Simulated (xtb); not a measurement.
Intended: IK, charge +1, doublet, geometry from GFN2-xTB (such geometries of metal compounds can be far from the true shape) (a state made from the parent by changing its charge; the spin is typed, not shown lowest), GFN2-xTB with ALPB(water) in xtb.

xtb was given this input:
```
$ xtb mol.xyz --gfn 2 --chrg 1 --uhf 1 --json

# file mol.xyz
1

K    -0.00000000   -0.00000000   -2.72907542
I     0.00000000    0.00000000    0.97834779
```

What the program printed (banner, timings and long lists left out):

```
   ID    Z sym.   atoms
    1   19 K      1

           -------------------------------------------------
          |                Calculation Setup                |
           -------------------------------------------------

           -------------------------------------------------
          |                 G F N 2 - x T B                 |
           -------------------------------------------------

          ...................................................
          :                      SETUP                      :
          :.................................................:
          :  # basis functions                   4          :
          :  # atomic orbitals                   4          :
          :  # shells                            2          :
          :  # electrons                         0          :
          :  max. iterations                   250          :
          :  Hamiltonian                  GFN2-xTB          :
          :  restarted?                      false          :
          :  GBSA solvation                  false          :
          :  PC potential                    false          :
          :  electronic temp.          300.0000000     K    :
          :  accuracy                    1.0000000          :
          :  -> integral cutoff          0.2500000E+02      :
          :  -> integral neglect         0.1000000E-07      :
          :  -> SCF convergence          0.1000000E-05 Eh   :
          :  -> wf. convergence          0.1000000E-03 e    :
          :  Broyden damping             0.4000000          :
          :  net charge                          1          :
          :  unpaired electrons                  1          :
          ...................................................

 iter      E             dE          RMSdq      gap      omega  full diag
   1      0.1915705  0.191570E+00  0.000E+00    0.00       0.0  T
   2      0.1915705  0.000000E+00  0.000E+00    0.00       0.0  T
   3      0.1915705  0.000000E+00  0.000E+00    0.00       0.0  T

   *** convergence criteria satisfied after 3 iterations ***

         :::::::::::::::::::::::::::::::::::::::::::::::::::::
         ::                     SUMMARY                     ::
         :::::::::::::::::::::::::::::::::::::::::::::::::::::
         :: total energy               0.191570500000 Eh    ::
         :: gradient norm              0.000000000000 Eh/a0 ::
         :: HOMO-LUMO gap              0.000000000000 eV    ::
[...]
         :: total charge               1.000000000000 e     ::
         :::::::::::::::::::::::::::::::::::::::::::::::::::::

           -------------------------------------------------
          |                Property Printout                |
           -------------------------------------------------

    * Orbital Energies and Occupations

         #    Occupation            Energy/Eh            Energy/eV
      -------------------------------------------------------------
         1                         -0.6166627             -16.7802 (LUMO)
         2                         -0.3250677              -8.8455
         3                         -0.3250677              -8.8455
         4                         -0.3250677              -8.8455
      -------------------------------------------------------------
                  HL-Gap           -0.6166627 Eh          -16.7802 eV
             Fermi-level                  NaN Eh               NaN eV

     #   Z          covCN         q      C6AA      α(0)
     1  19 K        0.000     1.000  5038.241   345.314

 Mol. C6AA /au·bohr⁶  :       5038.241101
 Mol. C8AA /au·bohr⁸  :     961939.381177
 Mol. α(0) /au        :        345.313585

Wiberg/Mayer (AO) data.
largest (>0.10) Wiberg bond orders for each atom

 ---------------------------------------------------------------------------
     #   Z sym  total        # sym  WBO       # sym  WBO       # sym  WBO
 ---------------------------------------------------------------------------
     1  19 K    0.000
 ---------------------------------------------------------------------------

molecular dipole:
                 x           y           z       tot (Debye)
 q only:        0.000       0.000      -5.157
   full:        0.000       0.000      -5.157      13.108
molecular quadrupole (traceless):
                xx          xy          yy          xz          yz          zz
 q only:      -13.298       0.000     -13.298       0.000       0.000      26.597
  q+dip:      -13.298       0.000     -13.298       0.000       0.000      26.597
   full:      -13.298       0.000     -13.298       0.000       0.000      26.597

           -------------------------------------------------
          | TOTAL ENERGY                0.191570500000 Eh   |
          | GRADIENT NORM               0.000000000000 Eh/α |
          | HOMO-LUMO GAP             -16.780247238588 eV   |
           -------------------------------------------------

normal termination of xtb
```

Task: What went wrong, and how is it mended?

Result: The first line of the XYZ file counts one atom too few, so only K is read. The command also lacks `--alpb water`, so no solvent is applied. The run ends without an error, but with the wrong result: 0.19157 Eh against -3.69416 Eh for the correct input (3.89 Eh). Signs: gap -16.78 eV in place of 2.84 eV; gradient norm 0.000 Eh/bohr in place of 0.001 Eh/bohr. Mend: give the true count and add `--alpb water`.
```diff
-$ xtb mol.xyz --gfn 2 --chrg 1 --uhf 1 --json
+$ xtb mol.xyz --gfn 2 --chrg 1 --uhf 1 --alpb water --json
 # file mol.xyz
-1
+2
```
